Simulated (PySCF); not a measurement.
**Unknown compound**

The spectra below were simulated for a compound C₃H₈O₂Si₂.

¹H NMR (400 MHz, computed): δ 8.01 (s, 1H), 6.52 (q, 1H), 4.62 (s, 3H), 4.29 (d, 3H).

¹³C{¹H} NMR (computed): δ 168.7 (C), 166.5 (CH), 123.4 (CH).

PySCF 2.14.0 with density-fitted response routines calculation with geometry: GFN2-xTB and NMR shieldings at PBE0/pcSseg-1/GIAO; gas phase, a single conformation, fast rotation and ring inversion assumed for equivalent nuclei, non-relativistic.

Scale: ¹H and ¹³C against TMS (reference shieldings calculated alike).

Task: Choose the structure that fits.
A. O=C/C=C/O[SiH2][SiH3]
B. O=C(/C=C/[SiH3])O[SiH3]
C. O=CO/C([SiH3])=C/[SiH3]
D. COC1=C[SiH2]O[SiH2]1
E. C#C[Si@](C)(O)O[SiH3]
F. CO[Si@@H](O)C#C[SiH3]

Result: C. 

1. Rings plus π bonds: 2 (no ring in the answer).
2. 3 carbon signals for 3 carbons: no two carbons are equivalent.
3. Carbon types of the structure: 1 × C, 2 × CH, leaving 6 H on heteroatoms.
4. δC 168.7: alkene carbon bearing oxygen; an sp2 carbon further deshielded by the attached heteroatom.
5. δC 166.5: ester carbonyl carbon; lone-pair donation from the attached heteroatom keeps it upfield of a ketone carbonyl.
6. δC 123.4: β carbon of an enol-ether or enamine type C=C.
7. δH 6.52: hydrogen on a β carbon of an enol-ether or enamine type C=C; a vinylic proton, deshielded by the sp2 carbon and the C=C anisotropy.
8. δH 4.62, 4.29: hydrogen on a silicon bonded to C.

The others: O=C/C=C/O[SiH2][SiH3] would give 5 signals for carbon-bound and other non-exchanging H, not 4; COC1=C[SiH2]O[SiH2]1 has carbons computed at 187.6, 104.8, 57.2, with a different DEPT pattern; O=C(/C=C/[SiH3])O[SiH3] has carbons computed at 171.0, 154.3, 145.8; CO[Si@@H](O)C#C[SiH3] would give 3 signals for carbon-bound and other non-exchanging H, not 4; C#C[Si@](C)(O)O[SiH3] would give 3 signals for carbon-bound and other non-exchanging H, not 4.

Shifts are as computed. Against solution values, carbons near 30 ppm lie about +3 ppm off and those near 130 ppm about +5 ppm. Of 1309 compounds with measured shifts, 239 miss one by over three times the rms of a fit or turn the order of signals round; such compounds aren't used in these exercises. No couplings were computed; multiplicities are counted from neighbouring protons, with m where these are inequivalent, close in shift, in a saturated or five-membered ring or joined by F or P, and br s for small geminal =CH2 splittings.

Cost: 6 timed runs behind this (PBE0/pcSseg-1 NMR shielding; inputs of 15 atoms) took 22 to 60 s of wall time each (median 44 s), on one thread of Arm Neoverse N1 or Arm Neoverse V2. The hosts were shared with other jobs.
